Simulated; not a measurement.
One change: `N=C([SiH3])[TeH]` becomes `CC(=N)[SiH3]`.

PBE0-D4/def2-TZVP geometries, multiplicity 1. Each molecule was computed in one conformer, which needn't be the lowest.

Elements past krypton have def2 core potentials.  Spin–orbit coupling is left out; it splits and shifts lone-pair levels of the heavy atoms by tenths of an eV.

| property | `N=C([SiH3])[TeH]` |
| --- | --- |
| LUMO energy (PBE0/def2-TZVPP) / eV | -1.13 |
| HOMO–LUMO gap (PBE/def2-TZVPP) / eV | 3.40 |
| size of the dipole moment (B3LYP/def2-TZVPP) / D | 1.85 |
| LUMO energy (B3LYP/def2-TZVPP) / eV | -1.33 |
| HOMO–LUMO gap (ωB97M-V/def2-TZVPP) / eV | 9.40 |
| LUMO energy (ωB97M-V/def2-TZVPP) / eV | 0.85 |

What does the change do to each property? (Estimate.)

Computed: 
```tsv
property	`CC(=N)[SiH3]`	shift
LUMO energy (PBE0/def2-TZVPP) / eV	-0.70	0.43
HOMO–LUMO gap (PBE/def2-TZVPP) / eV	4.01	0.61
size of the dipole moment (B3LYP/def2-TZVPP) / D	1.60	-0.25
LUMO energy (B3LYP/def2-TZVPP) / eV	-0.92	0.41
HOMO–LUMO gap (ωB97M-V/def2-TZVPP) / eV	11.01	1.61
LUMO energy (ωB97M-V/def2-TZVPP) / eV	1.51	0.66
```

With PBE0 the HOMO falls by 0.70 eV and the LUMO rises by 0.43 eV, so the gap widens by about 1.13 eV. PBE moves the HOMO by -0.29 eV and ωB97M-V by -0.96 eV. Dipoles are sizes alone; their direction can turn.

B3LYP here is the variant with VWN-RPA as its local correlation; programs differ in this.

Positive LUMOs are unbound, so they and the gaps depend on the basis.

Wall-clock times of runs on species here (9 to 11 atoms): PBE0-D4/def2-TZVPP single point (2 runs), 2.8 to 3.8 s each on 2 to 4 threads; wB97M-V/def2-TZVPP single point (2 runs), 11 to 17 s each on 2 to 4 threads; PBE0-D4/def2-TZVP relaxation (2 runs), 33 to 38 s each on 2 to 4 threads; PBE0-D4/def2-TZVP vibrational analysis, 3.3 min on 2 threads. The processor was Arm Neoverse V1. The hosts were shared with other jobs. The program was a development build.
